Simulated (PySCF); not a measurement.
Order these species by their calculated properties.

All species are isolated and taken at one optimised geometry, non-relativistic unless stated; the electronic structure was computed with PySCF and density fitting.

The conformers computed, where there is a choice (atom-mapped SMILES and torsion angles):
- `[CH3:1]/[CH:2]=[CH:3]/[P@:4](=[O:5])([OH:6])[CH:7]1[CH2:8][CH2:9][CH2:10]1`: C2–C3–P4–O5 1°, C3–P4–C7–C8 -169°, H–O6–P4–C3 112°
- `[CH3:1][C:2]#[C:3][P@:4](=[O:5])([OH:6])[CH2:7][CH2:8][CH2:9][CH3:10]`: C3–P4–C7–C8 172°, P4–C7–C8–C9 70°, C7–C8–C9–C10 -179°, H–O6–P4–C3 112°
- `[F:1][CH2:2][O:3][c:4]1[n:5][cH:6][cH:7][nH:8]1`: F1–C2–O3–C4 -84°, C2–O3–C4–N5 -14°
- `[CH2:1]=[CH:2][c:3]1[cH:4][pH:5][c:6]([CH3:7])[c:8]1[CH:9]=[CH2:10]`: C1–C2–C3–C4 -32°, C6–C8–C9–C10 142°
- `[O:1]=[P@:2]([OH:3])([CH:4]1[CH2:5][CH2:6][CH2:7]1)[CH:8]1[CH2:9][CH2:10]1`: O1–P2–C4–C5 45°, O1–P2–C8–C9 19°, H–O3–P2–O1 179°
- `[CH2:1]=[CH:2][P:3]([CH3:4])[c:5]1[cH:6][cH:7][cH:8][cH:9][cH:10]1`: C1–C2–P3–C4 -28°, C2–P3–C5–C6 -145°
- `[CH3:1][O:2][C:3]1=[CH:4][C:5]([F:6])=[C:7]([F:8])[P@@H:9]1=[O:10]`: C1–O2–C3–C4 175°
- `[H]/[N:9]=[CH:8]/[C:5]([SiH2:4][CH2:3][CH2:2][CH3:1])([CH3:6])[CH3:7]`: C1–C2–C3–Si4 180°, C2–C3–Si4–C5 -178°, C3–Si4–C5–C6 -179°, Si4–C5–C8–N9 -98°

The conformers of `N#C[SiH2]CNCCN`, `CP1Cc2ccccc2C1`, `CC[P@@](=O)(O)C1=CCCC1` and `C[C@@H]1CC[P@H](=O)C[C@@H]1[SiH3]` aren't listed.

Question: Rank by HOMO–LUMO gap, lowest first (PBE0/pcSseg-1 at GFN2-xTB geometries).
A. `CP1Cc2ccccc2C1`
B. `C=Cc1c[pH]c(C)c1C=C`
C. `C/C=C/[P@](=O)(O)C1CCC1`
D. `N#C[SiH2]CNCCN`
E. `O[P@](=O)(CCCC)C#CC`
F. `FCOc1ncc[nH]1`
G. `O=[P@H]1CC[C@@H](C)[C@H](C1)[SiH3]`
H. `CC[P@@](=O)(O)C1=CCCC1`

Answer: B (4.70 eV), D (6.12 eV), A (6.41 eV), H (7.13 eV), C (7.28 eV), F (7.39 eV), G (7.61 eV), E (7.86 eV).

Question: By how much do the two ends of that ranking differ?

Answer: By 3.16 eV, between `CC#C[P@](=O)(O)CCCC` and `C=Cc1c[pH]c(C)c1C=C`.

Question: Rank by dipole moment, highest first (PBE0/pcSseg-1 at GFN2-xTB geometries).
A. `O[P@](C1CC1)(C1CCC1)=O`
B. `FCOc1ncc[nH]1`
C. `COC1=CC(F)=C(F)[P@@H]1=O`
D. `CC#C[P@](=O)(O)CCCC`
E. `C=CP(C)c1ccccc1`
F. `C=CC1=CPC(C)=C1C=C`
G. `C/C=C/[P@](=O)(O)C1CCC1`

Answer: A (4.80 D), C (3.79 D), D (3.28 D), B (3.02 D), G (2.45 D), E (1.32 D), F (0.99 D).

Question: Rank by HOMO energy, lowest first (PBE0/pcSseg-1 at GFN2-xTB geometries).
A. `CC#C[P@](=O)(O)CCCC`
B. `[H]/N=C/C(C)(C)[SiH2]CCC`
C. `C=Cc1c(C)[pH]cc1C=C`
D. `N#C[SiH2]CNCCN`

Answer: A (-7.82 eV), B (-7.21 eV), D (-6.60 eV), C (-6.18 eV).

Question: By how much do the two ends of that ranking differ?

Answer: By 1.64 eV, between `C=Cc1c[pH]c(C)c1C=C` and `CC#C[P@](=O)(O)CCCC`.

Question: Rank by smallest rotational constant, lowest first (GFN2-xTB).
A. `O=[P@](O)(C1CCC1)C1CC1`
B. `CC#C[P@](=O)(O)CCCC`
C. `FCOc1ncc[nH]1`
D. `C=C([O-])F`

Answer: B (0.471 GHz), A (0.756 GHz), C (1.206 GHz), D (5.359 GHz).

Question: By how much do the two ends of that ranking differ?

Answer: By 4.888 GHz, between `C=C([O-])F` and `CC#C[P@](=O)(O)CCCC`.

Time and hardware: 13 timed runs behind this (PBE0/pcSseg-1 NMR shielding; inputs of 6 to 26 atoms) needed 4 s to 2.9 min of wall time each (median 73 s), on one thread of various Arm Neoverse and Intel Xeon processors (where recorded). Some hosts were shared with other jobs.
